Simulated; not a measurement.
Results at the PBE0-D4/def2-TZVP geometry: size of the dipole moment (B3LYP/def2-TZVPP) 4.78 D; size of the dipole moment (PBE/def2-TZVPP) 4.40 D; size of the dipole moment (ωB97M-V/def2-TZVPP) 4.99 D.

Which molecule gave them?
A. `[CH3][GeH][SH]`•
B. `[CH2][N](C)[InH2]`•
C. `O=C=[N][SnH2]`•
D. `[CH3][Al][GeH3]`•

B. The others give `[CH3][Al][GeH3]`•: 1.34, 1.27, 1.41; `O=C=[N][SnH2]`•: 3.31, 3.03, 3.45; `[CH3][GeH][SH]`•: 1.80, 1.77, 1.86.

B3LYP here is the variant with VWN-RPA as its local correlation; programs differ in this.

Wall times of runs on species here: PBE0-D4/def2-TZVP vibrational analysis (3 runs), 40 to 88 s each. They ran on 4 threads of Arm Neoverse V1 or Intel Xeon Platinum 8581C (where recorded). Some shared hosts; development build.
